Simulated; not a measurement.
The numbers below are computed, except where a source is named.
Species: the bohrium ion Bh1.5+. Configuration: [Rn] 5f14 7s2 6d(up 3.25, down 0.25) (fractional occupations, a model configuration).

Code: a radial shooting solver on a logarithmic mesh with Libxc functionals. Model: scalar-relativistic Kohn-Sham, r2SCAN, spin-polarised, spherical densities, finite nucleus; meta-GGA in the generalised Kohn-Sham scheme; Fermi nuclear charge, rms radius 5.97 fm (estimated from 0.836 A^(1/3) + 0.57 fm).

Energy parts (eV):
| part | energy |
|---|---|
| total | -1128850.04 |
| kinetic | 1439895.10 |
| electron-nucleus | -2958458.53 |
| Hartree | 406707.71 |
| exchange-correlation | -16994.32 |

Orbitals (lengths in bohr, moments of r in powers of bohr; <r^-3> diverges for s and p1/2):
| orbital | occ. | eigenvalue (eV) | <r^4> | <r^2> | <r^-3> | <1/r> |
|---|---|---|---|---|---|---|
| 1s up | 1 | -170052.1 | 8.311e-08 | 0.0001649 | - | 166.9 |
| 1s down | 1 | -170052.2 | 8.311e-08 | 0.0001649 | - | 166.9 |
| 2s up | 1 | -33909.30 | 0.00001044 | 0.002411 | - | 39.44 |
| 2s down | 1 | -33909.18 | 0.00001044 | 0.002411 | - | 39.44 |
| 2p up | 3 | -26280.38 | 0.00001161 | 0.002397 | 93310 | 29.47 |
| 2p down | 3 | -26280.27 | 0.00001161 | 0.002397 | 93310 | 29.47 |
| 3s up | 1 | -8994.273 | 0.0003685 | 0.01558 | - | 14.23 |
| 3s down | 1 | -8994.265 | 0.0003685 | 0.01558 | - | 14.23 |
| 3p up | 3 | -6938.723 | 0.0005120 | 0.01807 | 24110 | 11.51 |
| 3p down | 3 | -6938.711 | 0.0005120 | 0.01807 | 24110 | 11.51 |
| 3d up | 5 | -5562.018 | 0.0004085 | 0.01534 | 2256 | 10.43 |
| 3d down | 5 | -5561.955 | 0.0004085 | 0.01534 | 2256 | 10.43 |
| 4s up | 1 | -2516.215 | 0.006953 | 0.06988 | - | 6.227 |
| 4s down | 1 | -2516.144 | 0.006953 | 0.06989 | - | 6.227 |
| 4p up | 3 | -1848.226 | 0.01072 | 0.08609 | 6859 | 5.200 |
| 4p down | 3 | -1848.178 | 0.01072 | 0.08609 | 6859 | 5.200 |
| 4d up | 5 | -1321.236 | 0.01310 | 0.09296 | 601.7 | 4.666 |
| 4d down | 5 | -1321.167 | 0.01310 | 0.09296 | 601.7 | 4.666 |
| 4f up | 7 | -814.0136 | 0.01242 | 0.08551 | 140.3 | 4.312 |
| 4f down | 7 | -813.9406 | 0.01242 | 0.08550 | 140.3 | 4.312 |
| 5s up | 1 | -629.4169 | 0.1069 | 0.2775 | - | 2.908 |
| 5s down | 1 | -629.1824 | 0.1070 | 0.2775 | - | 2.908 |
| 5p up | 3 | -412.1088 | 0.1881 | 0.3650 | 1853 | 2.425 |
| 5p down | 3 | -411.9268 | 0.1882 | 0.3652 | 1852 | 2.424 |
| 5d up | 5 | -224.6236 | 0.3388 | 0.4781 | 141.3 | 2.060 |
| 5d down | 5 | -224.4832 | 0.3380 | 0.4779 | 141.2 | 2.060 |
| 5f up | 7 | -52.1590 | 1.209 | 0.8151 | 21.53 | 1.575 |
| 5f down | 7 | -51.7737 | 1.152 | 0.8018 | 21.71 | 1.582 |
| 6s up | 1 | -114.6159 | 2.226 | 1.250 | - | 1.276 |
| 6s down | 1 | -113.8076 | 2.147 | 1.231 | - | 1.286 |
| 6p up | 3 | -60.5600 | 5.855 | 1.990 | 318.9 | 0.9776 |
| 6p down | 3 | -58.6238 | 5.596 | 1.943 | 331.7 | 0.9923 |
| 6d up | 3.25 | -18.9706 | 32.47 | 4.429 | 12.85 | 0.6486 |
| 6d down | 0.25 | -16.3738 | 37.39 | 4.657 | 12.76 | 0.6419 |
| 7s up | 1 | -20.1831 | 78.33 | 7.348 | - | 0.4958 |
| 7s down | 1 | -18.3717 | 94.67 | 8.040 | - | 0.4683 |

The highest occupied level is 6d down at -16.374 eV. The electron density at the nucleus is 2.566e+07 e/bohr^3 (large components only). The density falls to 0.001 e/bohr^3 at r = 4.23 bohr.

Timing: the run behind this took 0.5 s of wall time on one thread (processor not recorded).
